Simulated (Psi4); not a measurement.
The Psi4 input:
```
memory 2 GB

molecule {
0 1
  Ge   -0.00000000   -0.00000000   -0.31515709
  O     0.00000000    0.00000000    1.26062837
}

set basis cc-pvtz

energy('scf')
print_variables()
```

Q: What does this run give for the total energy, nuclear repulsion energy?

A: 
| Quantity | Result |
|---|---|
| total energy | -2150.288163 Ha |
| nuclear repulsion energy | 85.9694 Eh |
